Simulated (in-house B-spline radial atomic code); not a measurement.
Configurations of the thorium ion Th²⁺, with energies counted from [Rn] 5f1 6d1. Computed with a B-spline radial code for spherical atoms: Dirac-Hartree-Fock, average of configuration, Fermi nucleus of rms radius 5.7848 fm. Energies include first-order Breit, QED and recoil terms.

Occupations are held fixed; configurations that lie above the ionisation limit could autoionise.

```json
{"configuration": "[Rn] 6d1 8f1", "E - E(ref) (eV)": "13.77", "highest orbital": "8f7/2", "its <r> (bohr)": "16.88"}
{"configuration": "[Rn] 5f1 7g1", "E - E(ref) (eV)": "14.103", "highest orbital": "7g7/2", "its <r> (bohr)": "21.08"}
{"configuration": "[Rn] 6d1 9f1", "E - E(ref) (eV)": "14.621", "highest orbital": "9f7/2", "its <r> (bohr)": "23.53"}
{"configuration": "[Rn] 5f1 9g1", "E - E(ref) (eV)": "15.093", "highest orbital": "9g7/2", "its <r> (bohr)": "37.04"}
{"configuration": "[Rn] 6d1 9g1", "E - E(ref) (eV)": "15.508", "highest orbital": "9g7/2", "its <r> (bohr)": "36.95"}
```

(1) Order these further configurations by energy, lowest first.
A. [Xe] 4f14 5d10 5f1 6s2 6p5 6d1 9s1
B. [Rn] 6d1 10p1
C. [Rn] 5f1 9s1
D. [Rn] 6d1 7f1
E. [Xe] 4f14 5d10 5f1 6s2 6p5 6d1 7g1

Results:

(1) C (11.196 eV), D (12.367 eV), B (13.774 eV), A (33.521 eV), E (36.478 eV).

Cost: 11 timed runs behind this took 1.9 to 7.8 s of wall time each (median 4.1 s), on one thread (processor not recorded).
